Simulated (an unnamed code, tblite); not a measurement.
Cost and result up the ladder for (LiCCH)2 ring (C4H2Li2) (8 atoms). The state is a singlet with charge 0. Geometry: PBE0-D4/def2-SVP.

```xyz
8

Li    0.3616   -0.7417    0.8899
C    -1.3598   -0.9133   -0.2779
C    -2.0136   -1.9105    0.0431
Li   -0.3642    0.7450   -0.8847
C     1.3595    0.9145    0.2808
C     2.0146    1.9093   -0.0450
H    -2.6152   -2.7700    0.2909
H     2.6171    2.7668   -0.2971
```

The unnamed code on 4 threads of Arm Neoverse V2 on a shared host; xTB runs through tblite. Times are rough, summed over both states, and most runs start from the orbitals of an earlier one. PBE0-D4/def2-TZVP serves as the yardstick here, not as an exact answer. The other state is a doublet.

The xTB rows come from tblite. HOMO above LUMO, or a gap near zero within one spin, warns that the state may not be the lowest or that an electron is smeared out.

Raw xTB energies of ions are shifted by several eV.

```
                            level  functions  wall time  vertical IE (eV)  difference from PBE0-D4/def2-TZVP (eV)                                     remarks
                         GFN2-xTB         26          –             12.40                                    3.32                                           –
                         GFN1-xTB         28          –             14.37                                    5.28                                           –
                 PBE-D4/def2-TZVP        164      2.6 s              8.78                                   -0.30  gap within one spin near zero (+1 doublet)
                PBE0-D4/def2-TZVP        164      3.8 s              9.09                                    0.00                                           –
r2SCAN-D4/def2-TZVP (with forces)        164      5.4 s              8.82                                   -0.27                                           –
```

Wall-clock times with 8 atoms in the input: PBE-D4/def2-TZVP single point in the unnamed code (2 runs), 0.85 to 1.8 s each on 4 threads; PBE0-D4/def2-TZVP single point in the unnamed code (2 runs), 1 to 2.8 s each on 4 threads; r2SCAN-D4/def2-TZVP single point in the unnamed code (2 runs), 1.9 to 3.5 s each on 4 threads. They ran on Arm Neoverse V2. Each time covers all that its run computed. The machines were shared, so the times are rough. The unnamed code was a development build.
